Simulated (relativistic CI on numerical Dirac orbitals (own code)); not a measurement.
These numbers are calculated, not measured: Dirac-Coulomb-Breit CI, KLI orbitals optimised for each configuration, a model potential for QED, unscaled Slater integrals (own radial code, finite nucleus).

CI space (outside the closed core [Ar] 3d10): 4s2 4p6 4d3, 4s2 4p6 4d2 4f, 4s2 4p5 4d4, 4s2 4p5 4d3 4f, 4s 4p6 4d4, 4s 4p6 4d3 4f, 4s2 4p6 4d 4f 5s, 4s2 4p6 4d2 5s, 4s2 4p6 4d2 5p, 4s2 4p5 4d3 5s, 4s2 4p6 4d2 5f, 4p6 4d4 4f, 4s 4p6 4d2 4f 5s, 4s2 4p6 4d 5s 5p, 4s2 4p6 4d2 6s, 4s2 4p6 4d2 6p, 4s2 4p6 4d2 6f, 4s2 4p6 4d2 7p, 4s2 4p6 4d 4f2, 4s2 4p6 4f3, 4s2 4p5 4d 4f3, 4s 4p6 4d 4f3, 4s2 4p6 4f2 5s, 4p6 4d5, 4p5 4d6, 4p5 4d5 4f, 4s2 4p6 4d 5s2, 4s2 4p6 4f 5s2, 4s2 4p5 4d 4f 5s2, 4s 4p6 4d 4f 5s2. Double excitations out of closed p, d and f shells are left out; levels of such configurations are missing from the list, as are those of other unlisted configurations, and high levels can miss mixing partners. These lack a partner that the ground configuration has and come out too high: 4s2 4p6 4d2 5p, 4s2 4p5 4d3 5s, 4s2 4p6 4d2 5f, 4s2 4p6 4d2 6s, 4s2 4p6 4d2 6p.

At this charge energies of transitions that change n are usually good to better than 1 %, and those within a shell (Δn = 0) to a few per cent.

Outline of the computed level scheme of No LXIV. Lowest level of each configuration: 4s2 4p6 4d3 2D_3/2 at 0.000 eV; 4s2 4p5 4d4 2P°_3/2 at 274.509 eV; 4s2 4p6 4d2 4f 4H°_7/2 at 409.577 eV.

Some strong electric-dipole decays among the lowest 45 levels: 4s2 4p6 4d2 4f 2D°_3/2 → 4s2 4p6 4d3 2D_3/2 (6.9e+12 s⁻¹); 4s2 4p6 4d2 4f 2P°_1/2 → 4s2 4p6 4d3 2D_3/2 (3.0e+12 s⁻¹); 4s2 4p5 4d4 4D°_1/2 → 4s2 4p6 4d3 2D_3/2 (1.0e+12 s⁻¹); 4s2 4p5 4d4 2D°_3/2 → 4s2 4p6 4d3 2D_3/2 (6.5e+11 s⁻¹); 4s2 4p5 4d4 2F°_5/2 → 4s2 4p6 4d3 2D_3/2 (4.5e+11 s⁻¹); 4s2 4p6 4d2 4f 4P°_3/2 → 4s2 4p6 4d3 2D_3/2 (1.4e+11 s⁻¹); 4s2 4p6 4d2 4f 4I°_11/2 → 4s2 4p6 4d3 2H_9/2 (1.1e+11 s⁻¹); 4s2 4p6 4d2 4f 2F°_7/2 → 4s2 4p6 4d3 4F_5/2 (9.6e+10 s⁻¹).

LS names give the leading component of a level, which can be under half, so a name can repeat, a term be missing and a line seem to break the LS rules.

The calculation behind this took 9.9 s (wall time) on one thread of Intel Xeon 6975P-C (Granite Rapids). The host was shared with other jobs, which can slow a run.
